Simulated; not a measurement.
Reaction (formal exchange of groups at a C–C bond): `C#CC(N)(F)S` + `[SiH3]S` → `C#C[SiH2]S` + `NC(F)S`

Calculated with an electronic-structure code (gas phase, PBE0-D4/def2-TZVP geometries, no zero-point term in ΔE). CCSD(T)/CBS adds triple-zeta CCSD(T) − MP2 to the extrapolated MP2 energy (def2 sets, frozen cores). DFT in def2-TZVPP. Each species was taken in one conformer, which may not be the lowest.

Q: Is it downhill or uphill in electronic energy at CCSD(T)/CBS, and by how much? (Best estimate.)

A: Computed: Downhill: ΔE = -73.2 kJ/mol.

Q: What do these levels give: r2SCAN-D4, r2SCAN, HF/def2-TZVPP, MP2/def2-TZVPP, HF/def2-QZVPP, HF/CBS(def2)? (Best estimate.)

A: The calculation gave: r2SCAN-D4 -69.3, r2SCAN -69.8, HF/def2-TZVPP -80.9, MP2/def2-TZVPP -70.1, HF/def2-QZVPP -81.4, HF/CBS(def2) -81.5 kJ/mol.

Largest T1 diagnostic among the species: 0.013.

From PBE to PBE0 (25 % exact exchange), in def2-TZVPP and without D4, ΔE moves by −3.3 kJ/mol. In def2-TZVPP, CCSD(T) changes the Hartree–Fock value by +11.0 kJ/mol (the triples alone add +2.0 kJ/mol) and MP2 changes it by +10.8 kJ/mol.

Wall-clock times of runs on species here (6 to 10 atoms): PBE0-D4/def2-TZVPP single point (4 runs), 2.4 to 3.2 s each on 2 to 4 threads; PBE0-D4/def2-TZVP vibrational analysis (3 runs), 28 s to 2 min each on 2 threads. They ran on Arm Neoverse V1 or Arm Neoverse V2 (where recorded). Some hosts were shared with other jobs. The program was a development build.
